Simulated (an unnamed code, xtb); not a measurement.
CClCuO: 3 structures ranked

3 gas-phase structures of CClCuO, found in a search over its isomers (lower ones may exist). Each was relaxed with GFN2-xTB:

A. `O=[C](Cl)[Cu]`, a singlet
B. a singlet given by its coordinates
C. a singlet given by its coordinates

C (Å):

```yaml
atoms:
  - { symbol: C, position_ang: [0.1321, -1.5087, -0.1123] }
  - { symbol: Cl, position_ang: [-0.4323, 2.1987, 0.1542] }
  - { symbol: Cu, position_ang: [-0.1338, 0.2238, 0.0160] }
  - { symbol: O, position_ang: [0.3074, -2.6275, -0.1970] }
```

Close contacts (Å): C1–Cu3 1.76, C1–O4 1.14, Cl2–Cu3 2.00.

B (Å):

```yaml
atoms:
  - { symbol: C, position_ang: [1.1589, 0.1697, 1.4305] }
  - { symbol: Cl, position_ang: [-1.9651, 0.1335, -2.2160] }
  - { symbol: Cu, position_ang: [-0.6723, 0.1563, -0.7110] }
  - { symbol: O, position_ang: [0.4223, 0.1693, 0.5647] }
```

Close contacts (Å): C1–O4 1.14, Cl2–Cu3 1.98, Cu3–O4 1.68.

Task: Estimate their order in r2SCAN-D4/def2-SVP energy at these geometries, lowest first.

Result: Calculated order at r2SCAN-D4/def2-SVP: C (0.0), B (38.0), A (60.4) kcal/mol.

Energies above the lowest of each column, in kcal/mol; the last columns are at PBE0-D3(BJ)/def2-SVP geometries and were run for some of them only (a dash: not run or not comparable):

```tsv
structure	GFN2-xTB	HF/STO-3G	r2SCAN-D4/def2-SVP	PBE0-D3(BJ)/def2-SVP	CCSD(T)/def2-TZVP
C	0.0	–	0.0	0.0	0.0
B	16.3	42.9	38.0	26.7	26.0
A	33.4	0.0	60.4	–	–
```

Every level run on C puts it lowest or level with the lowest. Frequencies (PBE0-D3(BJ)/def2-SVP) were run for B, C alone. Large T1 diagnostics make some coupled-cluster values less sure.

Programs: unnamed code, xtb 6.7.1.

Wall times with 4 atoms in the input: unnamed code (11 runs), 5.1 s to 2.1 min each. They ran on one thread of AMD EPYC (Zen 3). The times give a sense of scale. The hosts were shared, so the times are rough. The unnamed code was a development build.
